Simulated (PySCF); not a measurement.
C₂H₃BrF₂, SMILES CC(F)(F)Br. Heavy atoms are numbered as in [CH3:1][C:2]([F:3])([F:4])[Br:5]. Hydrogens are named by the atom that carries them.

The structure is a stationary point at PBE0-D3(BJ)/def2-SVP.

Computed with PBE/def2-TZVP run with PySCF.

ESP charges are fitted to the potential on shells at 1.4 to 2.0 van der Waals radii. Atomic charges (e), one atom of each kind:

```json
[
 {"atom": "C1 (CH3)", "Löwdin": "-0.30", "ESP fit": "-0.58", "meta-Löwdin": "-0.38", "IAO": "-0.47"},
 {"atom": "C2", "Löwdin": "-0.83", "ESP fit": "0.24", "meta-Löwdin": "0.52", "IAO": "0.52"},
 {"atom": "F3", "Löwdin": "0.22", "ESP fit": "-0.09", "meta-Löwdin": "-0.24", "IAO": "-0.25"},
 {"atom": "Br5", "Löwdin": "0.27", "ESP fit": "-0.10", "meta-Löwdin": "-0.10", "IAO": "-0.06"},
 {"atom": "H on C1", "Löwdin": "0.14", "ESP fit": "0.20", "meta-Löwdin": "0.15", "IAO": "0.18"}
]
```

Computed Mayer and Wiberg (Löwdin basis) orders of the bonds:
| bond | Mayer | Wiberg |
|---|---|---|
| C1–C2 | 1.01 | 1.30 |
| C2–F3 | 1.16 | 1.79 |
| C2–F4 | 1.16 | 1.79 |
| C2–Br5 | 1.07 | 1.51 |
